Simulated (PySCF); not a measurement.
Choosing a molecule for a target property.

Each SMILES stands for a single optimised conformer of the isolated species, non-relativistic unless stated. Electronic properties by PySCF.

The conformers computed, where there is a choice (atom-mapped SMILES and torsion angles):
- `[CH2:1]=[N:2][Si@@H:3]([F:4])[SiH:5][CH3:6]`: C1–N2–Si3–F4 -28°, N2–Si3–Si5–C6 83°
- `[CH2:1]=[CH:2][CH:3][n:4]1[cH:5][cH:6][cH:7][cH:8]1`: C1–C2–C3–N4 180°, C2–C3–N4–C5 0°
- `[CH2:1]=[C:2][CH2:3][n:4]1[cH:5][cH:6][cH:7][cH:8]1`: C1–C2–C3–N4 0°, C2–C3–N4–C5 -85°
- `[NH:1][CH2:2][C:3]1=[CH:4][C@@H:5]2[CH:6]=[CH:7][C@H:8]12`: N1–C2–C3–C4 -102°, H–N1–C2–C3 22°
- `[NH2:1][CH:2][c:3]1[cH:4][cH:5][cH:6][cH:7][cH:8]1`: N1–C2–C3–C4 177°, H–N1–C2–C3 159°, H–N1–C2–C3 18°

(1) Wanted: smallest rotational constant above 1.14 GHz (GFN2-xTB) and isotropic g value above 2.004 (unrestricted B3LYP/pcH-1, mean-field spin–orbit), at GFN2-xTB geometries. Which candidate meets both?
A. `C=[C]Cn1cccc1` [radical]
B. `C=N[Si@@H](F)[SiH]C` [radical]
C. `C=C[CH]N1C=CC=C1` [radical]
D. `[NH]CC1=C[C@@H]2C=C[C@H]12` [radical]
E. `N[CH]c1ccccc1` [radical]

Answers

(1) D. Computed values:
```csv
species,smallest rotational constant,isotropic g value
C=C[CH]N1C=CC=C1 [radical],1.028 GHz,2.00259
C=N[Si@@H](F)[SiH]C [radical],1.116 GHz,2.00362
N[CH]c1ccccc1 [radical],1.172 GHz,2.00272
[NH]CC1=C[C@@H]2C=C[C@H]12 [radical],1.330 GHz,2.00452
C=[C]Cn1cccc1 [radical],1.487 GHz,2.00214
```

Run times: 5 timed runs behind this (inputs of 13 to 16 atoms) took 56 to 88 s of wall time each (median 63 s), on one thread of various AMD EPYC, Arm Neoverse and Intel Xeon processors. The hosts were shared with other jobs, which can slow a run.
